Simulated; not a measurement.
The palladium ion Pd3+, 43 electrons, occupied as [Kr] 4d6 5d1 (not the ground configuration). Calculated with a radial shooting solver on a logarithmic mesh with Libxc functionals: scalar-relativistic Kohn-Sham, PBEsol, spin-unpolarised, spherical densities, point nucleus.

Normalised radial functions P(r) = r R(r), r in bohr:

```
   r/bohr * 4s, o 4p (the largest magnitude, 1.21, reaches the edge; | marks zero, & curves that meet)
 0.001695                             o *
 0.002632                             o *
 0.004119                             o  *
 0.006396                             o   *
  0.00993                             |o   *
  0.01542                             | o   *
  0.02394                             |   o*
  0.03747                             |*    o
  0.05818                        *    |        o
  0.09034                   *         |       o
   0.1403                         *   o
   0.2178                  o          |         *
   0.3382                 o           |            *
   0.5293                   *         |       o
   0.8219  *                          |                        o
    1.276            *                |                  o
    1.982                         *   |    o
    3.077                             &
    4.816                             &
    7.477                             &
    11.61                             &
```

4s: eigenvalue -134.78 eV, 3 radial nodes at r = 0.0401, 0.161, 0.451 bohr, <r> = 0.933 bohr, 90 % of the charge inside 1.35 bohr. 4p: eigenvalue -99.897 eV, 2 radial nodes at r = 0.143, 0.457 bohr, <r> = 1.01 bohr, 90 % of the charge inside 1.49 bohr.

Run time: the run behind this took 0.16 s of wall time on one thread (processor not recorded).
